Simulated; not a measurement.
Reaction (substitution at a C–N bond): `C=C(F)[NH][SnH3]` + HCl → `C=C(F)Cl` + `[NH2][SnH3]`

Program: an electronic-structure code. Geometries: PBE0-D4/def2-TZVP. ΔE: electronic, gas phase. CCSD(T)/CBS is the MP2 limit (def2-TZVPP, def2-QZVPP) plus CCSD(T) − MP2 in def2-TZVPP, frozen cores. This one scheme is used for every species. Functionals use def2-TZVPP. B3LYP here is the variant with VWN-RPA as its local correlation; programs differ in this. def2 core potentials past Kr. For Sn outer-core shells are correlated without core-valence functions, which leaves a few kJ/mol of doubt a bond. One conformer a species, not always the lowest.

```csv
level,ΔE (kJ/mol),difference from CCSD(T)/CBS
r2SCAN-D4,51.7,1.5
B3LYP-D4,53.0,2.8
ωB97M-V,52.5,2.3
B2PLYP,49.7,-0.5
PBE,41.8,-8.4
HF/def2-TZVPP,61.1,10.9
MP2/def2-TZVPP,52.8,2.6
CCSD(T)/def2-TZVPP,52.0,1.8
MP2/CBS(def2),50.9,0.7
CCSD/CBS(def2),52.3,2.1
CCSD(T)/CBS,50.2,0
```

Largest T1 diagnostic among the species: 0.013.

From PBE to PBE0 (25 % exact exchange), in def2-TZVPP and without D4, ΔE moves by +7.4 kJ/mol. The D4 term adds +5.7 kJ/mol with B3LYP and +3.4 kJ/mol with PBE0; it sums over pairs of atoms, weighted by their polarisabilities, and B3LYP, whose exchange is more repulsive, gets the larger term.

CCSD(T)/CBS has its own doubt, a few kJ/mol and more with outer-core shells, so smaller differences from it don't rank the levels.

Wall times of runs on species here (2 to 7 atoms): CCSD(T)/def2-QZVPP single point, 0.95 s; PBE0-D4/def2-TZVP vibrational analysis (3 runs), 1.5 to 73 s each. They ran on 2 threads (processor not recorded). The program was a development build.
